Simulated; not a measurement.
All-electron atom: Hg V in [Kr] 4d10 4f14 5s2 5p5.5 5d8 6s0.5 (fractional occupations, a model configuration). All-electron calculation, Dirac Kohn-Sham, AM05, spin-unpolarised, spherical densities, point nucleus; open shells fill j = l - 1/2 first. Program: a radial shooting solver on a logarithmic mesh with Libxc functionals.

Normalised radial functions P(r) = r R(r) (large component), r in bohr:

r	4f5/2
0.001785	0.0000
0.002419	0.0000
0.003253	0.0000
0.004408	0.0000
0.005926	0.0000
0.008032	0.0001
0.0108	0.0002
0.01464	0.0007
0.01983	0.0019
0.02667	0.0053
0.03614	0.0145
0.04859	0.0368
0.06585	0.0903
0.08854	0.1997
0.12	0.4068
0.1613	0.7185
0.2186	1.1047
0.294	1.4079
0.3984	1.4708
0.5356	1.2381
0.7259	0.8169
0.976	0.4186
1.323	0.1525
1.778	0.0387
2.41	0.0056
3.24	0.0004
4.392	0.0000
5.904	0.0000
8.002	0.0000

4f5/2: eigenvalue -152.54 eV, 0 radial nodes, <r> = 0.478 bohr, 90 % of the charge inside 0.765 bohr.

Timing: the run behind this needed 0.2 s of wall time on one thread (processor not recorded).
